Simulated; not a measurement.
Reaction (ligand exchange at the Al–O bond): `[CH3][Al]([Cl])[O][SiH3]` + HBr → `[CH3][Al]([Cl])[Br]` + silanol

Program: an electronic-structure code. Geometries: PBE0-D4/def2-TZVP. ΔE: electronic, gas phase. CCSD(T)/CBS adds triple-zeta CCSD(T) − MP2 to the extrapolated MP2 energy (def2 sets, frozen cores). For Br outer-core shells are correlated without core-valence functions, which leaves a few kJ/mol of doubt a bond. Scalar relativity is left out up to krypton. Each species was taken in one conformer, which may not be the lowest.

```
                   species  MP2/def2-TZVPP energy (Eh)
`[CH3][Al]([Cl])[O][SiH3]`                 -1107.65589
                       HBr                 -2573.28961
     `[CH3][Al]([Cl])[Br]`                 -3314.35920
                 `O[SiH3]`                  -366.58654
```

(1) Work out ΔE.

Largest T1 diagnostic among the species: 0.011.

Results:

(1) ΔE = (-3314.35920) + (-366.58654) − (-1107.65589) − (-2573.28961) = -0.00024 Eh = -0.6 kJ/mol. CCSD(T)/CBS gives -1.6 kJ/mol.

Leaving LDA and LC-ωPBE aside and taking each functional with its dispersion term where it has one, the values, not all of them listed here, spread over 16.1 kJ/mol, from HSE06-D4 to CAM-B3LYP-D4. LDA lies +5.0 kJ/mol from PBE without D4. At CCSD(T), def2-SVP lies +11.4 kJ/mol from the extrapolated value and def2-TZVPP +5.1 kJ/mol.

Wall times of runs on species here (2 to 11 atoms): LC-wPBE/def2-TZVPP single point, 0.55 s on 2 threads; PBE0-D4/def2-TZVP vibrational analysis (4 runs), 3.5 s to 3.7 min each on 2 to 4 threads. The processor was AMD EPYC 7R13 (where recorded). Some hosts were shared, and the program was a development build.
